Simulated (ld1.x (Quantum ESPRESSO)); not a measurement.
## Cutoff test, aluminium (Al), PAW

aluminium, PAW, made with ld1.x (Quantum ESPRESSO) 7.5 (PBE, scalar-relativistic). Core [Ne], reference 3s1.5 3p1.5. Waves: 3s (bound): rcut 2.25, rcutus 2.50 bohr; 3s channel at -0.1 Ry: rcut 2.25, rcutus 2.50 bohr; 3p (bound): rcut 1.40, rcutus 1.60 bohr; 3p channel at -0.05 Ry: rcut 1.40, rcutus 1.60 bohr. Local part: all-electron potential smoothed inside 2.45 bohr (lloc = -1). Core correction: Bessel-smoothed model core, default radius (core density twice the valence density). Augmentation charge: PSQ, inside the norm-conserving radii.

The pseudo-atom Hamiltonian at the reference potential is diagonalised in spherical Bessel functions j_l(qr) that vanish at 20 bohr, with q² up to the cutoff. All-electron valence levels (Ry): 3s -0.6013, 3p -0.2234.

Task: How do the lowest levels (Ry) of each channel move with the cutoff, and are there ghosts?

Result:

```
cutoff (Ry)     s #1     p #1     p #2    d #1    f #1  Σ f·Δε (mRy)
          8  -0.6012  -0.5334  -0.0143  0.0430  0.1017         313.8
         10  -0.6013  -1.0042  -0.1169  0.0430  0.1017         159.9
         12  -0.6013  -1.9415  -0.1963  0.0429  0.1017          40.8
         15  -0.6013  -3.0811  -0.2198  0.0429  0.1017           5.5
         18  -0.6013  -3.5624  -0.2225  0.0429  0.1017           1.4
         21  -0.6013  -3.8890  -0.2232  0.0429  0.1017           0.3
         25  -0.6013  -4.1883  -0.2234  0.0429  0.1017           0.0
         30  -0.6013  -4.3392  -0.2234  0.0429  0.1017           0.0
        400  -0.6013  -4.4188  -0.2234  0.0429  0.1017           0.0
```

Result: ghost state, extra bound levels that the all-electron valence spectrum of the same l lacks: p at -60.1 eV (a true bound ghost makes a file unfit for plane-wave use); 10 mRy is reached at 15 Ry and 1 mRy at 21 Ry.

Test run stopped at test 3 of 7 (negative rho).

Timing: the calculation behind this took 0.97 s of wall time on one thread (processor not recorded).
